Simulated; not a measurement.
Input (B3LYP-D3(BJ)/def2-TZVP):

Input:
```yaml
crystal:
  periodic: [false, false, false]
  atoms:
    - {symbol: C, position_ang: [-1.56743027, 0.44151127, -0.12805156]}
    - {symbol: C, position_ang: [-0.70772409, -0.38711814, 0.36301115]}
    - {symbol: C, position_ang: [0.72165229, -0.70247595, 0.41641190]}
    - {symbol: C, position_ang: [1.44649925, 0.27658638, -0.36537259]}
    - {symbol: N, position_ang: [1.94527345, 1.08737465, -0.99995357]}
    - {symbol: H, position_ang: [-2.62487841, 0.34640673, 0.07106440]}
    - {symbol: H, position_ang: [-1.30754663, 1.28545811, -0.77023637]}
    - {symbol: H, position_ang: [0.91002543, -1.70082583, 0.00721849]}
    - {symbol: H, position_ang: [1.08210848, -0.67424482, 1.45043095]}
basis:
  gaussian:
    orbitals: def2-TZVP
hamiltonian:
  xc: b3lyp
  dispersion: d3bj
magnetization: {spin_polarized: true, initial_magnetization: 1}
relax: {f_tol: 0.002, max_steps: 150}
```

End of the output:

```
reference -5702.02464890 eV, -209.5455408759 hartree; 18, 17 occupied and 161, 162 virtual orbitals, 1051 factors
relax step   6: F+E_penalty+E_count = -5702.32416927 eV  Δ(F+E_penalty+E_count) = -1.658e-3 eV  max|allowed force component| = 3.249e-2 eV/Å  Δτ_max = 0.0180 Å  (40 SCF iters, accepted)
these checks for a lower state are left out or cut short: starts, cluster_reference, orbital_swaps, neighbouring_geometries, increment
integrals: 0.08 GiB planned
1051 factors; their error is unknown
mean field: 0.99 GiB planned
mean field -5702.02417687 eV, -209.5455235292 hartree, gradient 2.5e-5 eV, S^2 0.758809; 0 other end points of the search recorded, 0 dependent functions left out
the calculation of the forces begins
reference -5702.02441854 eV, -209.5455324105 hartree; 18, 17 occupied and 161, 162 virtual orbitals, 1051 factors
relax step   7: F+E_penalty+E_count = -5702.32430319 eV  Δ(F+E_penalty+E_count) = -1.339e-4 eV  max|allowed force component| = 2.512e-2 eV/Å  Δτ_max = 0.0079 Å  (40 SCF iters, accepted)
these checks for a lower state are left out or cut short: starts, cluster_reference, orbital_swaps, neighbouring_geometries, increment
integrals: 0.08 GiB planned
1051 factors; their error is unknown
mean field: 0.99 GiB planned
mean field evaluation 64: about -5702.0298 eV, gradient 3.5e-1 eV
mean field -5702.02407743 eV, -209.5455198748 hartree, gradient 2.4e-5 eV, S^2 0.758810; 0 other end points of the search recorded, 0 dependent functions left out
the calculation of the forces begins
reference -5702.02431907 eV, -209.5455287549 hartree; 18, 17 occupied and 161, 162 virtual orbitals, 1051 factors
relax step   8: F+E_penalty+E_count = -5702.32432453 eV  Δ(F+E_penalty+E_count) = -2.135e-5 eV  max|allowed force component| = 1.227e-2 eV/Å  Δτ_max = 0.0023 Å  (40 SCF iters, accepted)
these checks for a lower state are left out or cut short: starts, cluster_reference, orbital_swaps, neighbouring_geometries, increment
integrals: 0.08 GiB planned
1051 factors; their error is unknown
mean field: 0.99 GiB planned
mean field -5702.02406644 eV, -209.5455194708 hartree, gradient 2.5e-5 eV, S^2 0.758812; 0 other end points of the search recorded, 0 dependent functions left out
the calculation of the forces begins
reference -5702.02430806 eV, -209.5455283505 hartree; 18, 17 occupied and 161, 162 virtual orbitals, 1051 factors
relax step   9: F+E_penalty+E_count = -5702.32432944 eV  Δ(F+E_penalty+E_count) = -4.909e-6 eV  max|allowed force component| = 1.882e-3 eV/Å  Δτ_max = 0.0006 Å  (40 SCF iters, accepted)
integrals: 0.08 GiB planned
1051 factors; their error is unknown
mean field: 0.99 GiB planned
mean field evaluation 96: about -5702.0241 eV, gradient 3.3e-2 eV
mean field -5702.02406644 eV, -209.5455194708 hartree, gradient 2.4e-5 eV, S^2 0.758812; 1 other end points of the search recorded, 0 dependent functions left out
the calculation of the forces begins
reference -5702.02430806 eV, -209.5455283505 hartree; 18, 17 occupied and 161, 162 virtual orbitals, 1051 factors
Total energy: -5702.32457107 eV, -209.5565628124 hartree
Atom 0 at    -1.589830     0.431364    -0.118242 Å, force    -0.000206     0.001882    -0.000316 eV/Å
Atom 1 at    -0.748603    -0.421593     0.391995 Å, force    -0.000268    -0.000671    -0.001228 eV/Å
Atom 2 at     0.706800    -0.688748     0.409113 Å, force     0.000756     0.000721    -0.000042 eV/Å
Atom 3 at     1.448132     0.298032    -0.381927 Å, force     0.000684    -0.000979     0.000453 eV/Å
Atom 4 at     1.983872     1.095341    -1.013596 Å, force    -0.000310     0.000446    -0.000335 eV/Å
Atom 5 at    -2.657703     0.363111     0.057918 Å, force     0.000199     0.000355    -0.000262 eV/Å
Atom 6 at    -1.248333     1.254976    -0.748269 Å, force    -0.000712    -0.001742     0.001354 eV/Å
Atom 7 at     0.917152    -1.686348     0.012635 Å, force    -0.000066    -0.000021     0.000457 eV/Å
Atom 8 at     1.086493    -0.673463     1.434897 Å, force    -0.000075     0.000009    -0.000082 eV/Å
Dipole moment:    -0.321628    -0.444267     0.354252 e Å
```
